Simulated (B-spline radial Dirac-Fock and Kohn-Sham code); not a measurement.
Scattering functions of Fr¹⁴⁺

System: the Fr¹⁴⁺ ion in the configuration [Xe] 4f14 5d5.

Input of the calculation (task.json; shells as n, l, electrons):

```json
{"items": [{
  "Z": 87,
  "q": 14,
  "cfg": [[1, 0, 2], [2, 0, 2], [2, 1, 6], [3, 0, 2], [3, 1, 6], [3, 2, 10], [4, 0, 2], [4, 1, 6], [4, 2, 10], [4, 3, 14], [5, 0, 2], [5, 1, 6], [5, 2, 5]],
  "A": 223,
  "rrms": 5.6951,
  "do": ["scatter"],
  "s": [0.0, 0.09, 0.11, 0.14, 0.17, 0.21, 0.26, 0.31, 0.39, 0.47, 0.58, 0.71, 0.88, 1.07, 1.32, 1.62, 1.99, 2.44, 2.99, 3.67, 4.5, 5.52, 6.77],
  "pz": [0, 0.1, 0.2, 0.3, 0.4, 0.5, 0.6, 0.8, 1.0, 1.2, 1.4, 1.6, 1.8, 2.0, 2.5, 3.0, 4.0, 5.0, 7.0, 10.0, 15.0, 20.0, 30.0, 40.0, 60.0, 100.0],
  "hv_scatter": [1000, 5000, 10000, 17479.3, 20000, 50000, 200000, 1000000]
}]}
```

Command: `python xray_run.py task.json out`

Method: configuration-average Dirac-Fock orbitals. Computed with an atomic code on a B-spline grid. f₀ is the Fourier transform of the spherical electron density, S the Waller-Hartree incoherent function, and s = sin θ/λ. The electron scattering factor follows from the Mott-Bethe formula f_e = 0.023934 Å⁻¹·(Z − f₀)/s².

```
s (Å⁻¹)      f₀       S  f_e (Å)
      0  73.000   0.000        –
   0.09  72.032   0.829   44.227
   0.11  71.565   1.220   30.531
   0.14  70.707   1.925   19.896
   0.17  69.675   2.749   14.348
   0.21  68.060   3.992   10.279
   0.26  65.729   5.696    7.531
   0.31  63.145   7.482    5.941
   0.39  58.731  10.354    4.448
   0.47  54.278  13.145    3.545
   0.58  48.537  16.808    2.737
   0.71  42.675  20.860    2.104
   0.88  36.492  25.548    1.561
   1.07  31.014  29.878    1.170
   1.32  25.307  34.562    0.847
   1.62  20.292  39.392    0.608
   1.99  16.448  44.572    0.426
   2.44  13.813  49.798    0.294
   2.99  11.487  54.511    0.202
   3.67   8.904  58.435    0.139
    4.5   6.609  61.699    0.095
   5.52   5.159  64.498    0.064
   6.77   4.286  66.827    0.043
```

f₀ starts at the number of electrons, 73, and has fallen to half at s ≈ 0.88 Å⁻¹. The sum of ⟨r²⟩ over the electrons is 16.45 bohr². For an ion f_e diverges as s goes to zero, because of the net charge.
